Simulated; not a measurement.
Reactions of zirconium tetrachloride, Cl4Zr.

Calculated with an electronic-structure code (gas phase, PBE0-D4/def2-TZVP geometries, no zero-point term in ΔE). CCSD(T)/CBS adds triple-zeta CCSD(T) − MP2 to the extrapolated MP2 energy (def2 sets, frozen cores). This one scheme is used for every species. Functionals use def2-TZVPP. B3LYP here is the variant with VWN-RPA as its local correlation; programs differ in this. Elements past krypton have def2 core potentials. For Br, I, V, Zr outer-core shells are correlated without core-valence functions, which leaves a few kJ/mol of doubt a bond. Scalar relativity is left out up to krypton. Each species was taken in one conformer, which may not be the lowest.

```json
{"reaction": "`[Cl][Zr]([Cl])([Cl])[Cl]` + `CCO[SiH2]N` → `[NH2][Zr]([Cl])([Cl])[Cl]` + `CCO[SiH2]Cl`", "B3LYP-D4 (kJ/mol)": "41", "B2PLYP (kJ/mol)": "42", "r2SCAN-D4 (kJ/mol)": "42", "CCSD(T)/CBS(def2) (kJ/mol)": "41"}
{"reaction": "`[Cl][Zr]([Cl])([Cl])[Cl]` + CH₃NH₂ → `C[NH][Zr]([Cl])([Cl])[Cl]` + HCl", "B3LYP-D4 (kJ/mol)": "75", "B2PLYP (kJ/mol)": "78", "r2SCAN-D4 (kJ/mol)": "79", "CCSD(T)/CBS(def2) (kJ/mol)": "74"}
{"reaction": "`[Cl][Zr]([Cl])([Cl])[Cl]` + `SB(S)Br` → `[Cl][Zr]([Cl])([Cl])[Br]` + `SB(S)Cl`", "B3LYP-D4 (kJ/mol)": "-8", "B2PLYP (kJ/mol)": "-9", "r2SCAN-D4 (kJ/mol)": "-8", "CCSD(T)/CBS(def2) (kJ/mol)": "-7"}
{"reaction": "`[Cl][Zr]([Cl])([Cl])[Cl]` + `O[SiH](Cl)CF` → `[F][Zr]([Cl])([Cl])[Cl]` + `O[SiH](Cl)CCl`", "B3LYP-D4 (kJ/mol)": "-56", "B2PLYP (kJ/mol)": "-56", "r2SCAN-D4 (kJ/mol)": "-58", "CCSD(T)/CBS(def2) (kJ/mol)": "-59"}
{"reaction": "`[Cl][Zr]([Cl])([Cl])[Cl]` + H–F → `[F][Zr]([Cl])([Cl])[Cl]` + HCl", "B3LYP-D4 (kJ/mol)": "-20", "B2PLYP (kJ/mol)": "-20", "r2SCAN-D4 (kJ/mol)": "-21", "CCSD(T)/CBS(def2) (kJ/mol)": "-10"}
{"reaction": "`[Cl][Zr]([Cl])([Cl])[Cl]` + HI → `[Cl][Zr]([Cl])([Cl])[I]` + HCl", "B3LYP-D4 (kJ/mol)": "13", "B2PLYP (kJ/mol)": "9", "r2SCAN-D4 (kJ/mol)": "12", "CCSD(T)/CBS(def2) (kJ/mol)": "5"}
{"reaction": "`[Cl][Zr]([Cl])([Cl])[Cl]` + `[O]=[V]([OH])([OH])[F]` → `[F][Zr]([Cl])([Cl])[Cl]` + `[O]=[V]([OH])([OH])[Cl]`", "B3LYP-D4 (kJ/mol)": "-12", "B2PLYP (kJ/mol)": "-21", "r2SCAN-D4 (kJ/mol)": "-12", "CCSD(T)/CBS(def2) (kJ/mol)": "-14"}
{"reaction": "`[Cl][Zr]([Cl])([Cl])[Cl]` + H₂S → `[SH][Zr]([Cl])([Cl])[Cl]` + HCl", "B3LYP-D4 (kJ/mol)": "67", "B2PLYP (kJ/mol)": "68", "r2SCAN-D4 (kJ/mol)": "67", "CCSD(T)/CBS(def2) (kJ/mol)": "65"}
{"reaction": "`[Cl][Zr]([Cl])([Cl])[Cl]` + `CC=C=S` → `[CH3][Zr]([Cl])([Cl])[Cl]` + `S=C=CCl`", "B3LYP-D4 (kJ/mol)": "241", "B2PLYP (kJ/mol)": "245", "r2SCAN-D4 (kJ/mol)": "244", "CCSD(T)/CBS(def2) (kJ/mol)": "241"}
```

Largest T1 diagnostic: 0.032, for `[O]=[V]([OH])([OH])[F]`, so its coupled-cluster energy is less sure.

Wall times of runs on species here (2 to 14 atoms): PBE0-D4/def2-TZVPP single point (23 runs), 0.15 to 17 s each on 2 to 4 threads, plus one NVIDIA H100 GPU for one of the runs; r2SCAN-D4/def2-TZVPP single point (23 runs), 0.45 to 17 s each on 2 to 4 threads, plus one NVIDIA H100 GPU for one of the runs; PBE0-D4/def2-TZVP relaxation (23 runs), 0.6 s to 2.3 min each on 2 to 4 threads, plus one NVIDIA H100 GPU for one of the runs; CCSD(T)/def2-TZVPP single point (23 runs), 0.25 s to 6.5 min each on 2 to 4 threads, plus one NVIDIA H100 GPU for one of the runs. They ran on various AMD EPYC, Arm Neoverse and Intel Xeon processors (where recorded). Some hosts and some GPUs were shared with other jobs. The program was a development build.
